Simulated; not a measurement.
Relaxation of TiI4 (intended: SMILES [I][Ti]([I])([I])[I]; every atom displaced at random, sigma 0.10 A). Method: PBE0/def2-TZVP with def2 ECPs, restricted.

Input:
```yaml
crystal:
  periodic: [false, false, false]
  atoms:
    - { symbol: Ti, position_ang: [0.1059, -0.005, -0.0094] }
    - { symbol: I, position_ang: [2.1167, -0.5897, -1.6477] }
    - { symbol: I, position_ang: [0.711, 0.6085, 2.4615] }
    - { symbol: I, position_ang: [-1.0383, 2.0506, -0.7937] }
    - { symbol: I, position_ang: [-1.8952, -2.0645, -0.0107] }
basis:
  gaussian: { orbitals: def2-TZVP }
hamiltonian:
  xc: pbe0
magnetization:
  spin_polarized: false
relax:
  f_tol: 0.004
  max_steps: 150
  escape_saddle: false
```

Output:

```
[...]
integrals: 0.30 GiB planned
2138 factors; their error is unknown
mean field: 2.58 GiB planned
mean field evaluation 1: about -55519.5138 eV, gradient 1.5e1 eV
mean field evaluation 2: about -55517.3738 eV, gradient 3.6e1 eV
mean field evaluation 4: about -55519.8908 eV, gradient 7.9e0 eV
mean field evaluation 8: about -55520.0158 eV, gradient 1.3e-1 eV
mean field evaluation 16: about -55521.2200 eV, gradient 1.4e-3 eV
mean field -55521.22001857 eV, -2040.3672020477 hartree, gradient 1.8e-5 eV, S^2 0.000000; 0 other end points of the search recorded, 0 dependent functions left out
the calculation of the forces begins
reference -55521.22004853 eV, -2040.3672031488 hartree; 61, 61 occupied and 184, 184 virtual orbitals, 2138 factors
relax step   1: F+E_penalty+E_count = -55521.22001857 eV  Δ(F+E_penalty+E_count) = +0.000e0 eV  max|allowed force component| = 1.504e0 eV/Å  Δτ_max = 0.0000 Å  (35 SCF iters, accepted)
these checks for a lower state are left out or cut short: starts, cluster_reference, orbital_swaps, neighbouring_geometries, increment
integrals: 0.30 GiB planned
2138 factors; their error is unknown
mean field: 2.63 GiB planned
mean field -55521.76558171 eV, -2040.3872511234 hartree, gradient 2.0e-5 eV, S^2 0.000000; 0 other end points of the search recorded, 0 dependent functions left out
the calculation of the forces begins
reference -55521.76561090 eV, -2040.3872521962 hartree; 61, 61 occupied and 184, 184 virtual orbitals, 2138 factors
relax step   2: F+E_penalty+E_count = -55521.76558171 eV  Δ(F+E_penalty+E_count) = -5.456e-1 eV  max|allowed force component| = 8.340e-1 eV/Å  Δτ_max = 0.1931 Å  (43 SCF iters, accepted)
these checks for a lower state are left out or cut short: starts, cluster_reference, orbital_swaps, neighbouring_geometries, increment
integrals: 0.31 GiB planned
2138 factors; their error is unknown
mean field: 2.64 GiB planned
mean field evaluation 32: about -55520.6413 eV, gradient 3.3e-1 eV
mean field -55521.83380324 eV, -2040.3897582183 hartree, gradient 2.3e-5 eV, S^2 0.000000; 0 other end points of the search recorded, 0 dependent functions left out
the calculation of the forces begins
reference -55521.83383236 eV, -2040.3897592887 hartree; 61, 61 occupied and 184, 184 virtual orbitals, 2138 factors
relax step   3: F+E_penalty+E_count = -55521.83380324 eV  Δ(F+E_penalty+E_count) = -6.822e-2 eV  max|allowed force component| = 7.498e-3 eV/Å  Δτ_max = 0.0905 Å  (42 SCF iters, accepted)
these checks for a lower state are left out or cut short: starts, cluster_reference, orbital_swaps, neighbouring_geometries, increment
integrals: 0.31 GiB planned
2138 factors; their error is unknown
mean field: 2.64 GiB planned
mean field -55521.83389423 eV, -2040.3897615622 hartree, gradient 1.9e-5 eV, S^2 0.000000; 0 other end points of the search recorded, 0 dependent functions left out
the calculation of the forces begins
reference -55521.83392336 eV, -2040.3897626326 hartree; 61, 61 occupied and 184, 184 virtual orbitals, 2138 factors
relax step   4: F+E_penalty+E_count = -55521.83389423 eV  Δ(F+E_penalty+E_count) = -9.099e-5 eV  max|allowed force component| = 6.429e-4 eV/Å  Δτ_max = 0.0055 Å  (36 SCF iters, accepted)
integrals: 0.31 GiB planned
2138 factors; their error is unknown
mean field: 2.64 GiB planned
mean field evaluation 64: about -55521.8338 eV, gradient 1.5e-1 eV
mean field -55521.83389423 eV, -2040.3897615622 hartree, gradient 1.8e-5 eV, S^2 0.000000; 1 other end points of the search recorded, 0 dependent functions left out
the calculation of the forces begins
reference -55521.83392336 eV, -2040.3897626326 hartree; 61, 61 occupied and 184, 184 virtual orbitals, 2138 factors
Total energy: -55521.83392336 eV, -2040.3897626326 hartree
Atom 0 at     0.000118    -0.000258    -0.000001 Å, force     0.000014     0.000280     0.000180 eV/Å
Atom 1 at     1.982620    -0.606800    -1.450498 Å, force     0.000132    -0.000229     0.000253 eV/Å
Atom 2 at     0.785964     0.431201     2.366071 Å, force     0.000413    -0.000503     0.000194 eV/Å
Atom 3 at    -1.106539     2.083689    -0.913301 Å, force    -0.000604     0.000637    -0.000643 eV/Å
Atom 4 at    -1.662064    -1.907932    -0.002272 Å, force     0.000046    -0.000184     0.000016 eV/Å
Dipole moment:    -0.000053     0.000087    -0.000011 e Å
```

Vibrations at the relaxed geometry, end of the output:

```
integrals: 0.31 GiB planned
2138 factors; their error is unknown
mean field: 2.63 GiB planned
mean field -55521.83389325 eV, -2040.3897615262 hartree, gradient 1.8e-6 eV, S^2 0.000000; 0 other end points of the search recorded, 0 dependent functions left out
the calculation of the forces begins
reference -55521.83392250 eV, -2040.3897626012 hartree; 61, 61 occupied and 184, 184 virtual orbitals, 2138 factors
Total energy: -55521.83392438 eV, -2040.3897626702 hartree
Atom 0 at     0.000118    -0.000258    -0.000001 Å, force     0.000026     0.000245     0.000094 eV/Å
Atom 1 at     1.982620    -0.606800    -1.450498 Å, force     0.000056    -0.000190     0.000315 eV/Å
Atom 2 at     0.785964     0.431201     2.366071 Å, force     0.000404    -0.000488     0.000168 eV/Å
Atom 3 at    -1.106539     2.083689    -0.913300 Å, force    -0.000558     0.000578    -0.000598 eV/Å
Atom 4 at    -1.662064    -1.907932    -0.002272 Å, force     0.000071    -0.000145     0.000021 eV/Å
Dipole moment:    -0.000052     0.000088    -0.000012 e Å
Vibrations: 49.01 49.02 63.47 63.48 63.49 165.21 331.23 331.26 331.27 cm⁻¹, zero-point energy 0.089729 eV
```

Outcome: the intended bonds are there; minimum. Bonds are judged by distance (1.2 times the sum of covalent radii, 1.32 for bridging hydrogen, 1.5 where pieces are held stiffly; atoms across a flat four-ring of two O, N, S or halogen bridges, and doubly bridged s-block atoms, are not joined).
